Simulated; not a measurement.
Reactions of H7NSi2, SMILES `N[SiH2][SiH3]`.

Computed with an electronic-structure code on PBE0-D4/def2-TZVP structures; ΔE is electronic, products minus reactants. CCSD(T)/CBS is the MP2 limit (def2-TZVPP, def2-QZVPP) plus CCSD(T) − MP2 in def2-TZVPP, frozen cores. This one scheme is used for every species. Functionals use def2-TZVPP. Open shells (•) are unrestricted, without spin–orbit coupling. Each species was taken in one conformer, which may not be the lowest.

```json
{"reaction": "`N[SiH2][SiH3]` + `CC1(Cl)C=C1` → `[SiH3]C1(Cl)C=C1` + `C[SiH2]N`", "MP2/CBS(def2) (kcal/mol)": "-9.4", "PBE-D4 (kcal/mol)": "-4.6", "ωB97X-V (kcal/mol)": "-6.2", "B2PLYP (kcal/mol)": "-7.7", "CCSD(T)/CBS(def2) (kcal/mol)": "-7.5"}
{"reaction": "`N[SiH2][SiH3]` + `OBCl` → `[SiH3][SiH2]OBCl` + NH₃", "MP2/CBS(def2) (kcal/mol)": "-9.2", "PBE-D4 (kcal/mol)": "-7.6", "ωB97X-V (kcal/mol)": "-8.7", "B2PLYP (kcal/mol)": "-8.9", "CCSD(T)/CBS(def2) (kcal/mol)": "-9.4"}
{"reaction": "`N[SiH2][SiH3]` + CH₃NH₂ → `CN[SiH2]N` + SiH₄", "MP2/CBS(def2) (kcal/mol)": "-18.7", "PBE-D4 (kcal/mol)": "-12.4", "ωB97X-V (kcal/mol)": "-16.2", "B2PLYP (kcal/mol)": "-17.4", "CCSD(T)/CBS(def2) (kcal/mol)": "-16.8"}
{"reaction": "`N[SiH2][SiH3]` + `O=CO` → `O=CO[SiH2][SiH3]` + NH₃", "MP2/CBS(def2) (kcal/mol)": "-9.8", "PBE-D4 (kcal/mol)": "-8.0", "ωB97X-V (kcal/mol)": "-9.0", "B2PLYP (kcal/mol)": "-8.8", "CCSD(T)/CBS(def2) (kcal/mol)": "-9.9"}
{"reaction": "`N[SiH2][SiH3]` + `BNC=C` → `BN(C=C)[SiH2][SiH3]` + NH₃", "MP2/CBS(def2) (kcal/mol)": "0.8", "PBE-D4 (kcal/mol)": "2.8", "ωB97X-V (kcal/mol)": "3.1", "B2PLYP (kcal/mol)": "4.4", "CCSD(T)/CBS(def2) (kcal/mol)": "1.5"}
{"reaction": "`N[SiH2][SiH3]` + `FBN[SiH3]` → `FBN([SiH3])[SiH3]` + `N[SiH3]`", "MP2/CBS(def2) (kcal/mol)": "-13.9", "PBE-D4 (kcal/mol)": "-6.6", "ωB97X-V (kcal/mol)": "-10.8", "B2PLYP (kcal/mol)": "-11.4", "CCSD(T)/CBS(def2) (kcal/mol)": "-11.9"}
{"reaction": "`N[SiH2][SiH3]` + `C=C[SiH2]N` → `C=C[SiH2]N[SiH3]` + `N[SiH3]`", "MP2/CBS(def2) (kcal/mol)": "-16.4", "PBE-D4 (kcal/mol)": "-9.1", "ωB97X-V (kcal/mol)": "-13.5", "B2PLYP (kcal/mol)": "-14.8", "CCSD(T)/CBS(def2) (kcal/mol)": "-14.5"}
{"reaction": "`N[SiH2][SiH3]` + `[CH3]`• → `N[SiH][SiH3]`• + CH₄", "MP2/CBS(def2) (kcal/mol)": "-21.4", "PBE-D4 (kcal/mol)": "-25.4", "ωB97X-V (kcal/mol)": "-20.6", "B2PLYP (kcal/mol)": "-21.0", "CCSD(T)/CBS(def2) (kcal/mol)": "-20.3"}
```

Largest T1 diagnostic: 0.016, for `O=CO`.

Wall times of runs on species here (4 to 16 atoms): PBE-D4/def2-TZVPP single point (22 runs), 0.3 to 13 s each on 2 to 4 threads, plus one NVIDIA H100 GPU for one of the runs; wB97X-V/def2-TZVPP single point (22 runs), 0.75 to 18 s each on 2 to 4 threads, plus one NVIDIA H100 GPU for one of the runs; PBE0-D4/def2-TZVP relaxation (22 runs), 0.85 to 64 s each on 2 to 4 threads, plus one NVIDIA H100 GPU for one of the runs; PBE0-D4/def2-TZVP vibrational analysis (19 runs), 1.7 s to 5.3 min each on 2 to 4 threads, plus one NVIDIA H100 GPU for one of the runs. They ran on various AMD EPYC, Arm Neoverse and Intel Xeon processors (where recorded). Some hosts and some GPUs were shared, so the times are rough. The program was a development build.
